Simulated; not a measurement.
The same ligand exchange along the group B, Al, In.

Gas-phase electronic energies from the program, PBE0-D4/def2-TZVP geometries. CBS: MP2 limit from def2 TZ/QZ plus the TZ coupled-cluster correction, frozen cores. This one scheme is used for every species. DFT in def2-TZVPP. Elements past krypton have def2 core potentials. For In outer-core shells are correlated without core-valence functions, which leaves a few kJ/mol of doubt a bond. One conformer a species, not always the lowest.

```json
{"reaction": "`CNB(C)Cl` + NH₃ → `CB(N)Cl` + CH₃NH₂", "PBE0-D4 (kcal/mol)": "2.5", "ωB97M-V (kcal/mol)": "2.3", "MP2/CBS(def2) (kcal/mol)": "3.4"}
{"reaction": "`C[NH][Al]([CH3])[Cl]` + NH₃ → `[CH3][Al]([NH2])[Cl]` + CH₃NH₂", "PBE0-D4 (kcal/mol)": "-0.1", "ωB97M-V (kcal/mol)": "-0.3", "MP2/CBS(def2) (kcal/mol)": "0.1"}
{"reaction": "`C[NH][In]([CH3])[Cl]` + NH₃ → `[CH3][In]([NH2])[Cl]` + CH₃NH₂", "PBE0-D4 (kcal/mol)": "-0.3", "ωB97M-V (kcal/mol)": "-0.5", "MP2/CBS(def2) (kcal/mol)": "0.5"}
```

Give the CCSD(T)/CBS values in the same order. (An estimate is asked.)

Computed: 3.0, -0.1, 0.2 kcal/mol.

Largest T1 diagnostic: 0.013, for `C[NH][In]([CH3])[Cl]`.

Wall times of runs on species here: PBE0-D4/def2-TZVP vibrational analysis (7 runs), 7.5 s to 3.3 min each. They ran on 2 to 4 threads of various AMD EPYC and Arm Neoverse processors (where recorded). Some shared hosts; development build.
